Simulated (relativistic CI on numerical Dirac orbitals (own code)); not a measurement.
**Md²⁺: 4f photoemission**

Computed with this model: Dirac-Coulomb-Breit CI, orbitals from a KLI potential per configuration, model QED, valence Slater integrals scaled by 0.8, multiplet model of photoemission in the sudden approximation; configurations [Rn] 5f13 → [Xe] 4f13 5d10 5f13 6s2 6p6; 300 K; Lorentzian 0.5 eV and Gaussian 0.6 eV FWHM. Energies are those of the free ion, without screening or charge transfer. The energies are binding energies and can lie tens of eV above those of solids. S is read from ⟨S²⟩ = S(S + 1).

Field parameters in Wybourne normalisation. The field is a parameter set, without covalency.

Computed curve for D3d, B20 = -130, B40 = -2320, B43 = 2610, B60 = 1100, B63 = 970, B66 = -890 cm⁻¹, scaled to 100 at the maximum (points under 2 are left out and the grid is thinned):

Energy (eV), Intensity and a bar:
```
    614.8        2.1 
    615.2        2.9 
    615.6        4.2 #
    616.0        7.0 ##
    616.4       15.1 ####
    616.8       40.8 ############
    617.2       74.1 #######################
    617.5       84.8 ##########################
    617.9       87.7 ###########################
    618.3       58.9 ##################
    618.7       30.2 #########
    619.1       31.7 #########
    619.5       62.0 ###################
    619.9       68.6 #####################
    620.3       37.7 ###########
    620.7       22.9 #######
    621.1       20.7 ######
    621.5       15.8 ####
    621.9       11.5 ###
    622.3        6.4 #
    622.6        5.1 #
    623.0        5.5 #
    623.4        3.7 #
    634.9        2.0 
    635.3        2.7 
    635.7        3.9 #
    636.1        6.3 #
    636.5       12.6 ###
    636.9       34.6 ##########
    637.3       83.6 ##########################
    637.7       96.2 ##############################
    638.1       69.0 #####################
    638.5       72.3 ######################
    638.8       64.7 ####################
    639.2       34.0 ##########
    639.6       16.7 #####
    640.0        8.0 ##
    640.4        4.3 #
    640.8        2.8 
    641.2        2.1
```

The ground state has S = 0.50, and the centroid lies at 626.94 eV.
